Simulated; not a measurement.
**Molecular dynamics of AlH₆NO₃**

The input (input.yaml):

```yaml
crystal:
  periodic: [false, false, false]
  atoms:
    - { symbol: Al, position_ang: [-0.082804, -0.412447, 0.327876] }
    - { symbol: O, position_ang: [1.044483, -0.07769, -1.196095] }
    - { symbol: O, position_ang: [0.782343, -0.919114, 1.716523] }
    - { symbol: O, position_ang: [-1.424095, -1.334965, -0.216427] }
    - { symbol: H, position_ang: [0.517155, 0.909136, -1.01281] }
    - { symbol: "N", position_ang: [-0.372763, 1.440858, 0.008777] }
    - { symbol: H, position_ang: [0.803219, -0.482912, -2.040635] }
    - { symbol: H, position_ang: [1.726698, -0.830645, 1.860663] }
    - { symbol: H, position_ang: [-1.675869, -2.170533, 0.184537] }
    - { symbol: H, position_ang: [-1.309998, 1.726601, -0.274402] }
    - { symbol: H, position_ang: [-0.008467, 2.151612, 0.641994] }
basis:
  gaussian: { orbitals: def2-SVP }
hamiltonian:
  xc: b3lyp
  dispersion: d4
md:
  timestep: 0.5
  n_steps: 200
  ensemble: nve
  temperature: 100.0
  initial_velocities: maxwell_boltzmann
  seed: 5302
```

Run as:

```bash
$ dft run input.yaml --threads 2 --pin off --max-ram 3072MiB --backend cpu --events-out ev --progress --plain --runs-dir out
```

It starts at the highest image of a converged band, a first-order saddle point between two minima.

Output, in part (step lines, the closing report, with atoms numbered from 0):

```
md step     0: t =     0.00 fs  T =   100.0 K  F+E_penalty+E_count = -14323.33991983 eV  E_kin = 0.116334 eV  conserved = -14323.22358583 eV  (25 SCF iters)
md step     1: t =     0.50 fs  T =    98.1 K  F+E_penalty+E_count = -14323.33758285 eV  E_kin = 0.114070 eV  conserved = -14323.22351321 eV  (26 SCF iters)
md step     2: t =     1.00 fs  T =    93.2 K  F+E_penalty+E_count = -14323.33172217 eV  E_kin = 0.108371 eV  conserved = -14323.22335077 eV  (26 SCF iters)
md step     3: t =     1.50 fs  T =    87.4 K  F+E_penalty+E_count = -14323.32483405 eV  E_kin = 0.101658 eV  conserved = -14323.22317572 eV  (25 SCF iters)
md step     4: t =     2.00 fs  T =    83.0 K  F+E_penalty+E_count = -14323.31963161 eV  E_kin = 0.096566 eV  conserved = -14323.22306551 eV  (26 SCF iters)
md step     5: t =     2.50 fs  T =    81.5 K  F+E_penalty+E_count = -14323.31783555 eV  E_kin = 0.094771 eV  conserved = -14323.22306414 eV  (26 SCF iters)
md step     6: t =     3.00 fs  T =    82.8 K  F+E_penalty+E_count = -14323.31947973 eV  E_kin = 0.096314 eV  conserved = -14323.22316585 eV  (26 SCF iters)
md step     7: t =     3.50 fs  T =    85.7 K  F+E_penalty+E_count = -14323.32299100 eV  E_kin = 0.099669 eV  conserved = -14323.22332211 eV  (26 SCF iters)
[... lines left out ...]
Total energy: -14323.78076094 eV, -526.3892339573 hartree
Atom 0 at     0.056767    -0.419719     0.008563 Å, force     0.974130    -0.727808    -0.728843 eV/Å
Atom 1 at     1.169060    -0.547800    -1.300104 Å, force    -0.488746     0.487999    -0.077280 eV/Å
Atom 2 at     0.639345    -0.571993     1.604499 Å, force     1.218747    -0.337012     1.400900 eV/Å
Atom 3 at    -1.470629    -1.157908    -0.090906 Å, force    -0.926885    -0.268312    -0.528598 eV/Å
Atom 4 at    -0.259406     2.279521    -0.003543 Å, force    -0.539725    -1.235057     0.102923 eV/Å
Atom 5 at    -0.553098     1.370468     0.446357 Å, force     2.387395     2.722483    -1.230087 eV/Å
Atom 6 at     2.026556    -0.962881    -1.289271 Å, force     0.227805    -0.151520     0.040728 eV/Å
Atom 7 at     1.469450    -0.962995     1.912261 Å, force    -0.449609     0.117525    -0.160758 eV/Å
Atom 8 at    -1.722107    -1.507215     0.763081 Å, force    -0.248549    -0.334754     0.223501 eV/Å
Atom 9 at    -1.529231     1.337324     0.516259 Å, force    -2.120672     0.014916     0.188538 eV/Å
Atom 10 at    -0.131603     1.434118     1.363802 Å, force    -0.033889    -0.288459     0.768976 eV/Å
Dipole moment:     0.187111     0.802410     0.533602 e Å
```

The steps, from the saved trajectory:

```csv
time (fs),T (K),potential energy less start (eV),conserved less start (meV/atom)
0.0,100,0.000,0.00
3.0,83,0.020,0.04
6.0,73,0.032,0.04
9.0,68,0.037,0.01
12.0,49,0.060,0.04
15.0,47,0.062,0.03
18.0,55,0.052,0.02
21.0,68,0.037,0.04
24.0,132,-0.037,0.04
27.0,264,-0.191,-0.03
30.0,298,-0.230,0.07
33.0,374,-0.320,-0.05
36.0,419,-0.371,0.06
39.0,600,-0.582,-0.04
42.0,708,-0.709,-0.22
45.0,526,-0.494,0.10
48.0,570,-0.549,-0.15
51.0,586,-0.568,-0.21
54.0,463,-0.421,0.10
57.0,583,-0.563,-0.17
60.0,570,-0.548,-0.08
63.0,444,-0.399,0.05
66.0,414,-0.367,-0.09
69.0,387,-0.333,0.10
72.0,482,-0.445,-0.02
75.0,472,-0.434,-0.06
78.0,399,-0.346,0.15
81.0,489,-0.453,-0.04
84.0,487,-0.450,-0.04
87.0,456,-0.413,0.10
90.0,537,-0.509,-0.06
93.0,516,-0.484,-0.04
96.0,463,-0.423,-0.01
99.0,500,-0.467,-0.13
```

The run went to its last step. The conserved energy stayed within 0.24 meV per atom of its start (net change -0.017 meV per atom), so the integration is sound. The kinetic energy rose, since the run started high on the potential surface and went downhill. A run of 0.1 ps of so small a system gives no equilibrium averages. The orbitals stay closed-shell, which can raise the energy where a bond breaks towards radicals; this wasn't checked here.

Between its relaxed ends the band would form O2–H5 and break H5–N6. These pairs go: O2–H5 1.13 → 3.42 Å, H5–N6 1.46 → 1.06 Å. In the last frame they stand as before the step (other bonds may differ from the relaxed reactants and products). It ends as one piece, AlH6NO3. Pairs count as bonded within 1.25 times the sum of covalent radii (0.12 Å more for H–H).

Last frame:

```xyz
11
Properties=species:S:1:pos:R:3
Al 0.057 -0.420 0.009
O 1.169 -0.548 -1.300
O 0.639 -0.572 1.605
O -1.471 -1.158 -0.091
H -0.259 2.280 -0.004
N -0.553 1.371 0.446
H 2.027 -0.963 -1.289
H 1.469 -0.963 1.912
H -1.722 -1.507 0.763
H -1.529 1.337 0.516
H -0.132 1.434 1.364
```

Run time: 7.1 min on 2 threads of Arm Neoverse V2, on a shared host, peak memory 0.21 GiB.
